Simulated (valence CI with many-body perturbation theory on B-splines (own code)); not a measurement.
## Sensitivity of CI+MBPT for Cn107+

Calculated by configuration interaction combined with many-body perturbation theory (CI+MBPT): three valence electrons over a frozen Dirac-Fock core [He], a basis of 6 s, 6 p, 5 d, 3 f, 1 g functions for each j, with the one-electron correlation potential Σ1 (screened to all orders), the two-electron term Σ2, the three-electron term Σ3, Breit, model QED; selected single and double excitations, second order for the rest, scaled by the run's own slope (own B-spline code, finite nucleus).

No measured spectrum was set against this ion. As an estimate, large intervals hold to a few tenths of a per cent, small ones and those within an open d or f shell to about a per cent. The start configuration was taken from a lighter ion of the sequence.

The reference run has the lowest level (2s^2 2p1/2) J=1/2 and an ionisation energy of 53328.4 eV. Its largest variational space holds 3100 state functions.

Levels are named by their leading jj configuration (3d3/2^4 stands for four electrons in 3d with j = 3/2), which in mixed levels can hold well under half, so a name can repeat and another be missing. Letters in brackets count levels of one name in rising energy.

Changed runs:
A. shift of the energy in Σ1 (hartree) 0 → 134.444
B. Breit term on → off; screening of Σ1 on → off
C. Breit term on → off; QED terms on → off
D. factor on the speed of light 1 → 0.9 (bad on purpose)

Excitation energies of the reference run in Ry, and shifts in cm⁻¹:

```csv
Level,Reference,A,B,C,D
(2s 2p1/2^2) J=1/2,37.1,-73,-876669,-219114,-2758484
(2s^2 2p3/2) J=3/2,841.2,+106,+1037759,+1103935,+48721076
(2s 2p1/2 2p3/2) J=3/2 [a],864.2,+34,+322037,+1030712,+45734579
(2s 2p1/2 2p3/2) J=5/2,866.7,+34,+707602,+1416995,+45567674
(2s 2p1/2 2p3/2) J=3/2 [b],878.0,+34,+466537,+1176267,+45758899
(2s 2p1/2 2p3/2) J=1/2,878.5,+34,+320015,+1029887,+45775262
(2p1/2^2 2p3/2) J=3/2,915.2,-37,-460052,+889814,+43235660
(2s 2p3/2^2) J=5/2,1708.1,+142,+1576833,+2338123,+95160345
(2s 2p3/2^2) J=1/2,1723.3,+142,+1225380,+1987326,+95298270
(2s 2p3/2^2) J=3/2,1723.5,+142,+1394531,+2156568,+95336791
(2p1/2 2p3/2^2) J=3/2,1748.6,+68,+704915,+2127755,+91741375
(2p1/2 2p3/2^2) J=5/2,1749.4,+68,+1005453,+2428444,+91652401
Ionisation energy (eV),53328.4,+0.018,+166.0,+195.0,+6328.5
```

Time and hardware: 5 timed runs behind this took 3.2 to 3.7 s of wall time each (median 3.4 s), on one thread of Arm Neoverse V2. The hosts were shared, so the times are rough.
